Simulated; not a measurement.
`C=CC(=[Se])[SeH]` at its PBE0-D4/def2-TZVP geometry, where that method's forces vanish. The species carries charge 0 and has multiplicity 1.

```xyz
9

C     1.2297   -0.9976    0.0592
C     0.0400   -0.4111    0.1814
C    -0.2701    0.9138   -0.3426
Se    0.8500    1.9807   -1.2248
Se   -2.0108    1.5507   -0.0590
H     2.0432   -0.4948   -0.4531
H     1.4062   -1.9846    0.4686
H    -0.7590   -0.9345    0.6982
H    -2.5292    0.3773    0.6722
```

(1) What forces (eV/Å) does PBE-D4/def2-TZVPP give on these atoms? (Best estimate.)

## Answers

(1) Computed: 
```
C1   0.330 -0.230  0.000
C2  -0.297  0.209 -0.001
C3  -0.076 -0.256  0.147
Se4  0.371  0.377 -0.304
Se5 -0.240  0.369 -0.095
H6   0.180  0.106 -0.111
H7   0.051 -0.208  0.080
H8  -0.187 -0.116  0.119
H9  -0.132 -0.251  0.163
```

Wall-clock times of runs on this molecule (9 atoms): PBE-D4/def2-TZVPP single point, 3.2 s; PBE0-D4/def2-TZVP vibrational analysis, 3.8 min. They ran on 4 threads of Intel Xeon Platinum 8259CL. The hosts were shared, and the program was a development build.
